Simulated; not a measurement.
Cf56+, 42 electrons, occupied as [Kr] 4d6. Calculated with a radial shooting solver on a logarithmic mesh with Libxc functionals: Dirac Kohn-Sham, BLYP, spin-unpolarised, spherical densities, finite nucleus; open shells fill j = l - 1/2 first; Fermi nuclear charge, rms radius 5.84 fm (estimated from 0.836 A^(1/3) + 0.57 fm).

Spin-orbit splittings of the eigenvalues, e(l+1/2) - e(l-1/2), with zeta = 2 splitting/(2l+1) and mean radii in bohr:

shell  occ.  splitting (eV)  zeta (eV)  <r> j=l-1/2  <r> j=l+1/2
2p        6            5270       3513      0.04098      0.05205
3p        6            1263      842.3       0.1237       0.1427
3d       10           248.2      99.28       0.1225       0.1279
4p        6           412.9      275.3       0.2639       0.2925
4d        6           81.37      32.55       0.2796       0.2872

Timing: the calculation behind this needed 0.1 s on one thread (processor not recorded).
